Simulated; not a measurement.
Consider the formal hydrolysis of the Si–N bond: `C[SiH2][NH][ZnH]` + H₂O → `C[SiH2]O` + `[NH2][ZnH]`.

Computed with an electronic-structure code on PBE0-D4/def2-TZVP structures; ΔE is electronic, products minus reactants. CCSD(T)/CBS adds triple-zeta CCSD(T) − MP2 to the extrapolated MP2 energy (def2 sets, frozen cores). This one scheme is used for every species. Functionals use def2-TZVPP. HSE06 is defined as in plane-wave codes. Scalar relativity is left out up to krypton. One conformer a species, not always the lowest.

Question: Is it downhill or uphill in electronic energy at CCSD(T)/CBS, and by how much? (An estimate is asked.)

Answer: Computed: Downhill: ΔE = -4.8 kcal/mol.

Question: What do these levels give: revPBE-D4, CAM-B3LYP-D4, HSE06, CAM-B3LYP, SCS-MP2/def2-TZVPP, CCSD(T)/def2-TZVPP? (Estimate.)

Answer: The calculation gave: revPBE-D4 -4.2, CAM-B3LYP-D4 -6.8, HSE06 -6.1, CAM-B3LYP -8.1, SCS-MP2/def2-TZVPP -5.6, CCSD(T)/def2-TZVPP -4.9 kcal/mol.

Largest T1 diagnostic among the species: 0.016.

From BLYP to BHLYP (50 % exact exchange), in def2-TZVPP and without D4, ΔE moves by +1.0 kcal/mol. Leaving LDA and LC-ωPBE aside and taking each functional with its dispersion term where it has one, the values, not all of them listed here, spread over 2.8 kcal/mol, from B2PLYP to revPBE-D4. LDA lies +0.9 kcal/mol from PBE without D4.

Wall-clock times of runs on species here (3 to 11 atoms): revPBE-D4/def2-TZVPP single point (4 runs), 0.2 to 3.1 s each; PBE0-D4/def2-TZVP vibrational analysis (4 runs), 0.8 s to 2.6 min each. They ran on 2 to 4 threads of Intel Xeon Platinum 8488C (where recorded). Some hosts were shared, and the program was a development build.
